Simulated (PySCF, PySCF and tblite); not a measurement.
A run on one conformer of C3H16ClFGeOS4Si4, numbered as in [CH3:1][O:2][Si@@H:3]([S:4][SiH:5]([CH3:6])[CH3:7])[S:8][Si@H:9]([F:10])[S:11][GeH2:12][S:13][SiH2:14][Cl:15], from an ensemble study. The sound level was CAM-B3LYP/6-31G* on GFN2-xTB geometries.

Input:

```
{"job": {"xc": "CAM-B3LYP", "basis": "6-31G*", "scf": {"max_cycle": 100}, "kind": "nmr", "pop": false}, "charge": 2, "multiplicity": 1}
C      0.980918     0.914491    -2.125486
O      0.769003     0.234472    -0.909819
Si    -0.537356     0.438537     0.021507
S     -2.280624     0.377631    -1.170675
Si    -3.866350    -0.256182     0.210910
C     -5.458348     0.104389    -0.750959
C     -3.725429     0.773014     1.797934
S     -0.463357    -1.219221     1.393657
Si     1.213148    -0.662699     2.568588
F      0.778706     0.607096     3.452461
S      2.917124     0.053777     1.522836
Ge     3.074534    -1.527204    -0.058415
S      4.167816    -0.770460    -1.823382
Si     5.877286     0.140555    -0.862596
Cl     6.569302    -1.054064     0.585252
H      0.050148     0.971356    -2.689482
H      1.342865     1.922635    -1.921183
H      1.729570     0.362049    -2.689871
H     -0.462555     1.685451     0.772320
H     -3.646674    -1.681715     0.444772
H     -5.470764    -0.423362    -1.699432
H     -5.558313     1.164305    -0.967745
H     -6.329836    -0.205196    -0.183403
H     -2.824989     0.514613     2.348253
H     -4.573042     0.595646     2.452296
H     -3.689425     1.838031     1.582067
H      1.483645    -1.750756     3.473346
H      3.875322    -2.661548     0.578760
H      1.769048    -2.115134    -0.533217
H      5.455618     1.410300    -0.292230
H      6.820984     0.248681    -1.959794
```

Command: OMP_NUM_THREADS=1 python ens_run.py task.json out

Output:

```
final grid: 261864 points
cycle   1  E = -5585.6856589768  dE =  2.162e+00  |g| = 1.173e+00  |ddm| = 5.284e+00
cycle   2  E = -5585.1250662998  dE =  5.606e-01  |g| = 1.786e+00  |ddm| = 3.559e+00
cycle   3  E = -5585.9101029552  dE = -7.850e-01  |g| = 5.877e-01  |ddm| = 2.892e+00
cycle   4  E = -5585.8288728616  dE =  8.123e-02  |g| = 6.443e-01  |ddm| = 2.221e+00
cycle   5  E = -5586.0583878308  dE = -2.295e-01  |g| = 2.153e-01  |ddm| = 1.774e+00
cycle   6  E = -5586.0867023917  dE = -2.831e-02  |g| = 3.814e-02  |ddm| = 4.910e-01
cycle   7  E = -5586.0871289026  dE = -4.265e-04  |g| = 3.414e-02  |ddm| = 1.171e-01
cycle   8  E = -5586.0873769936  dE = -2.481e-04  |g| = 2.384e-02  |ddm| = 5.565e-02
cycle   9  E = -5586.0874594970  dE = -8.250e-05  |g| = 2.288e-02  |ddm| = 3.840e-02
cycle  10  E = -5586.0876061279  dE = -1.466e-04  |g| = 1.823e-02  |ddm| = 2.853e-02
cycle  11  E = -5586.0877727865  dE = -1.667e-04  |g| = 1.168e-02  |ddm| = 5.466e-02
...
cycle  20  E = -5586.0878590187  dE = -2.145e-09  |g| = 4.509e-05  |ddm| = 2.019e-04
cycle  21  E = -5586.0878590202  dE = -1.530e-09  |g| = 2.497e-05  |ddm| = 1.151e-04
cycle  22  E = -5586.0878590229  dE = -2.654e-09  |g| = 1.309e-05  |ddm| = 3.659e-04
cycle  23  E = -5586.0878590236  dE = -6.530e-10  |g| = 8.197e-06  |ddm| = 1.503e-04
converged SCF energy = -5586.0878590236

GIAO shielding tensors (ppm)
atom      isotropic    diamagn.    paramagn.     s11        s22        s33       span
  0 C       85.819     249.330    -163.512   -178.798    130.481    305.773    484.571
  1 O    -1715.014     402.553   -2117.567  -6264.088    259.733    859.313   7123.402
  2 Si     251.178     890.343    -639.165    -21.300    345.298    429.537    450.837
  3 S   -10399.538    1063.142  -11462.681 -31355.527  -1544.391   1701.302  33056.828
  4 Si    -376.084     881.334   -1257.418  -1832.845    230.939    473.655   2306.500
  5 C      125.482     249.099    -123.617    -22.000    179.553    218.893    240.894
  6 C      215.206     256.123     -40.917     61.246    180.368    404.004    342.758
  7 S    -3522.506    1065.813   -4588.319 -17648.567    640.609   6440.439  24089.006
  8 Si     323.539     882.852    -559.312    180.827    381.884    407.906    227.079
  9 F      153.591     470.386    -316.795   -219.506    216.984    463.295    682.800
 10 S    -6951.405    1062.114   -8013.519 -20325.607  -2207.758   1679.151  22004.758
 11 Ge     748.936    2766.178   -2017.242   -441.721   1105.386   1583.142   2024.863
 12 S    -3438.810    1059.094   -4497.904 -10179.588   -967.962    831.120  11010.708
 13 Si     300.468     875.287    -574.819     42.032    334.021    525.351    483.318
 14 Cl     628.204    1145.074    -516.870   -273.201   1040.637   1117.175   1390.377
 15 H       25.237      32.626      -7.389     11.302     24.390     40.018     28.716
 16 H       30.245      32.767      -2.522     21.516     25.285     43.935     22.419
 17 H       19.360      33.775     -14.416      1.312     23.962     32.805     31.493
 18 H       33.624      37.229      -3.606     22.034     26.805     52.032     29.998
 19 H       16.260      31.826     -15.566     -6.231     23.882     31.130     37.362
 20 H       30.788      28.088       2.700     23.002     27.520     41.842     18.839
 21 H       29.913      28.056       1.857     24.770     29.411     35.558     10.787
 22 H       25.274      24.610       0.664     18.139     26.702     30.981     12.841
 23 H       27.227      34.832      -7.605      9.973     26.995     44.714     34.741
 24 H       30.301      27.931       2.370     24.751     27.946     38.205     13.454
 25 H       27.475      31.746      -4.271     20.498     29.459     32.467     11.970
 26 H       22.390      28.940      -6.551      7.893     26.356     32.920     25.026
 27 H       22.578      27.282      -4.704     10.609     23.083     34.041     23.432
 28 H       22.754      35.327     -12.573     13.295     23.323     31.645     18.349
 29 H       23.367      29.941      -6.575     13.447     24.067     32.586     19.140
 30 H       20.839      23.721      -2.882     14.345     21.286     26.886     12.541
```

Problem. What is wrong with this calculation, and what did it do to the result?

Solution. The setting at fault: wrong charge. The run converged. Shieldings averaged over the conformers (ppm), as run and sound:
```json
{"atoms": "C1", "as run": "145.2", "sound": "145.9"}
{"atoms": "O2", "as run": "279.9", "sound": "306.5"}
{"atoms": "Si3", "as run": "414.2", "sound": "399.5"}
{"atoms": "S4", "as run": "-2603.2", "sound": "719.4"}
{"atoms": "Si5", "as run": "85.4", "sound": "401.2"}
{"atoms": "C6", "as run": "168.4", "sound": "193.6"}
{"atoms": "C7", "as run": "91.6", "sound": "191.9"}
{"atoms": "S8", "as run": "-129.8", "sound": "654.2"}
{"atoms": "Si9", "as run": "371.1", "sound": "382.7"}
{"atoms": "F10", "as run": "401.5", "sound": "328.9"}
{"atoms": "S11", "as run": "-6193.9", "sound": "720.0"}
{"atoms": "Ge12", "as run": "1236.4", "sound": "1554.9"}
{"atoms": "S13", "as run": "-6018.1", "sound": "731.2"}
{"atoms": "Si14", "as run": "347.4", "sound": "397.5"}
{"atoms": "Cl15", "as run": "866.9", "sound": "1003.2"}
{"atoms": "H1", "as run": "27.4", "sound": "28.6"}
{"atoms": "H3", "as run": "27.4", "sound": "26.4"}
{"atoms": "H5", "as run": "25.9", "sound": "27.0"}
{"atoms": "H6", "as run": "32.0", "sound": "31.9"}
{"atoms": "H7", "as run": "28.7", "sound": "31.9"}
{"atoms": "H9", "as run": "20.8", "sound": "26.5"}
{"atoms": "H12a", "as run": "26.5", "sound": "26.6"}
{"atoms": "H12b", "as run": "27.2", "sound": "26.8"}
{"atoms": "H14a", "as run": "20.5", "sound": "26.4"}
```

Cost (inputs of 31 atoms): wall time on one thread of Arm Neoverse V1, for example: CAM-B3LYP/6-31G* NMR shielding in PySCF, 7.5 min. The hosts were shared, so the times are rough.
